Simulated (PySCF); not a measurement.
**Structure from NMR data**

The spectra below were simulated for a compound C$_{7}$H$_{3}$F$_{3}$.

¹H NMR (400 MHz, computed): δ 3.63 (d, 2H), 1.59 (t, 1H).

¹³C{¹H} NMR (computed): δ 175.1 (C), 124.5 (C), 110.3 (C), 80.3 (C), 77.7 (CH), 73.5 (C), 12.5 (CH2).

Theory: GFN2-xTB geometry, shieldings: GIAO PBE0/pcSseg-1, in PySCF (equivalent nuclei averaged, one conformer, no relativistic terms, gas phase).

Referencing at the same level of theory: TMS for ¹H, ¹³C.

Q: Which candidate is it?
A. C#CC#C/C=C/C(F)(F)F
B. C#C/C=C/C#CC(F)(F)F
C. C#CC#C/C=C\C(F)(F)F
D. C#CC(C#C)=CC(F)(F)F
E. C#CC1=C(C(F)(F)F)C1=C
F. C#CCC#CC(F)=C(F)F

A: F. 

- Rings plus π bonds: 5 (no ring in the answer).
- 7 carbon signals for 7 carbons: no two carbons are equivalent.
- Carbon types of the structure: 5 × C, 1 × CH, 1 × CH2, which accounts for all hydrogens.
- δC 175.1, 124.5: fully substituted alkene carbon.
- δC 110.3, 80.3, 73.5: alkyne carbon.
- δC 77.7: terminal alkyne carbon; sp carbons lie upfield of alkene carbons because the cylindrical π system leaves one tensor component strongly shielded.
- δC 12.5: propargylic sp3 CH2; aliphatic region, no heteroatom directly attached.
- δH 1.59: hydrogen on a terminal alkyne carbon; it lies on the axis of the triple bond, in its shielding cone.

The others: C#CC1=C(C(F)(F)F)C1=C would give 3 signals for carbon-bound and other non-exchanging H, not 2; C#CC(C#C)=CC(F)(F)F would give 3 signals for carbon-bound and other non-exchanging H, not 2; C#CC#C/C=C/C(F)(F)F would give 3 signals for carbon-bound and other non-exchanging H, not 2; C#C/C=C/C#CC(F)(F)F would give 3 signals for carbon-bound and other non-exchanging H, not 2; C#CC#C/C=C\C(F)(F)F would give 3 signals for carbon-bound and other non-exchanging H, not 2.

Splittings by ¹⁹F in the carbon and heteronuclear signals aren't shown, as no couplings were computed. Shifts are as computed. Against solution values, carbons near 30 ppm lie about +3 ppm off and those near 130 ppm about +5 ppm. Of 1211 compounds with measured shifts, 218 miss one by over three times the rms of a fit or turn the order of signals round; such compounds aren't used in these exercises. No couplings were computed; multiplicities are counted from neighbouring protons, with m where these are inequivalent, close in shift, in a saturated or five-membered ring or joined by F or P, and br s for small geminal =CH2 splittings.

Time and hardware: 6 timed runs behind this (PBE0/pcSseg-1 NMR shielding; inputs of 13 atoms) took 18 to 59 s of wall time each (median 35 s), on one thread of Arm Neoverse N1 or Intel Xeon 6975P-C (where recorded). Some hosts were shared with other jobs.
